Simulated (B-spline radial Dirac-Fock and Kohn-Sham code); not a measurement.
These are calculated numbers from a radial atomic solver; the model is configuration-average Dirac-Fock orbitals.

Q: This computed X-ray form factor belongs to an atom or ion in its tabulated ground configuration. Which?

| sin θ/λ (Å⁻¹) | f₀ |
| --- | --- |
| 0.09 | 79.199 |
| 0.11 | 78.810 |
| 0.16 | 77.529 |
| 0.24 | 74.670 |
| 0.35 | 69.558 |
| 0.77 | 48.534 |
| 0.94 | 42.193 |
| 3.69 | 11.529 |
| 4.49 | 9.220 |

A: No²²⁺, with 80 electrons in [Xe] 4f14 5d10 6s2. f₀ tends to the number of electrons as s goes to zero, which the first rows give only roughly, and the rate of fall reflects the nuclear charge, 102.

Q: This computed X-ray form factor belongs to an atom or ion in its tabulated ground configuration. Which?

```
sin θ/λ (Å⁻¹)      f₀
          0.1  44.884
         0.25  44.285
         0.45  42.748
          0.7  39.851
          0.8  38.467
          0.9  36.995
          1.8  23.827
          2.5  17.568
            5   8.637
```

A: Sg⁶¹⁺, with 45 electrons in [Kr] 4d9. f₀ tends to the number of electrons as s goes to zero, which the first rows give only roughly, and the rate of fall reflects the nuclear charge, 106.
